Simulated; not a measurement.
Charge is removed step by step from the 6d (averaged over the sub-levels emptied) level of neutral darmstadtium, starting from [Rn] 5f14 6d9 7s1. Method: Dirac Kohn-Sham, PBE, spin-unpolarised, spherical densities, point nucleus; open shells are shared between the two j in proportion to 2j + 1; computed with a radial shooting solver on a logarithmic mesh with Libxc functionals.

removed (e)  E - E(0) (eV)  eigenvalue (eV)  E minus straight line (eV)
0                    0.000           -5.831                       0.000
0.1                  0.626           -6.695                      -0.412
0.2                  1.340           -7.578                      -0.737
0.3                  2.142           -8.477                      -0.973
0.4                  3.036           -9.392                      -1.118
0.5                  4.021          -10.322                      -1.171
0.6                  5.100          -11.267                      -1.130
0.7                  6.275          -12.226                      -0.993
0.8                  7.546          -13.199                      -0.761
0.9                  8.915          -14.185                      -0.430
1                   10.384          -15.184                       0.000

Removing the whole electron costs 10.384 eV by Delta-SCF, against 5.831 eV from minus the eigenvalue at the starting occupation. Slater's transition state (half an electron removed) gives 10.322 eV. Integrating minus the eigenvalue over the occupation (Janak's theorem) gives 10.384 eV. The mean slope of the eigenvalue, de/dn, is 9.35 eV per electron.

Time and hardware: 11 timed runs behind this took 0.25 to 0.26 s of wall time each (median 0.25 s), on one thread (processor not recorded).
